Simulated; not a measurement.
As, charge +1, singlet (a state made from the parent by changing its charge); B3LYP/3-21G.

The input:
Input:
```yaml
crystal:
  periodic: [false, false, false]
  atoms:
    - {symbol: As, position_ang: [0.00000000, 0.00000000, 0.00000000]}
basis:
  gaussian:
    orbitals: 3-21G.json
hamiltonian:
  xc: b3lyp
total_charge: 1
```
The basis file holds 3-21G in the JSON format of the Basis Set Exchange.

Problem. Predict the main parts of the log of this run.

Solution. 
```
Functional definition: B3LYP
154 factors; integrals over basis functions are off by at most 2.8e-4 eV
mean field evaluation 1: about -60536.8613 eV, gradient 6.5e0 eV
mean field evaluation 2: about -60536.9946 eV, gradient 1.9e0 eV
mean field evaluation 4: about -60537.0050 eV, gradient 2.1e-2 eV
mean field evaluation 8: about -60537.0049 eV, gradient 8.4e-5 eV
mean field evaluation 16: about -60537.0049 eV, gradient 6.4e-3 eV
mean field -60537.00494029 eV, -2224.6938980999 hartree, gradient 8.4e-5 eV, S^2 0.000000; 1 other end points of the search recorded, 0 dependent functions left out
reference -60537.00507885 eV, -2224.6939031920 hartree; 16, 16 occupied and 7, 7 virtual orbitals, 154 factors
Total energy: -60537.00507885 eV, -2224.6939031920 hartree
```
